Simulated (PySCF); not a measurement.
Finite-field polarisability of C⁺ (carbon, charge +1)

[He] 2s2 2p1, 2P determinant. Calculation: PySCF 2.14, in aug-cc-pCVTZ-DK (7s6p4d2f, 59 functions); the spin-free X2C one-electron Hamiltonian (Gaussian nucleus). Frozen: 1s2. Energy changes in a uniform field (μhartree):

```csv
axis,F (au),HF,MP2,CCSD,CCSD(T)
x,0.0056,-99.835,-89.332,-88.747,-88.774
x,0.0112,-399.325,-357.527,-355.052,-355.155
y,0.0057,-99.918,-94.712,-91.509,-91.490
y,0.0114,-399.734,-378.944,-366.145,-366.068
```

By symmetry the remaining axis equals x.

(1) Derive α along x at CCSD(T) from the two fields.

(2) And the mean polarisability at each level?

## Answers

(1) With ΔE = −αF²/2 − γF⁴/24, α = −(16 ΔE(F) − ΔE(2F))/(6F²) = 5.661 bohr³.

(2) The components xx, yy, zz at CCSD(T) are 5.661, 5.631, 5.661, the third axis being equal by symmetry to one of the two computed. Means: HF 6.295, MP2 5.741, CCSD 5.651, CCSD(T) 5.651 bohr³.
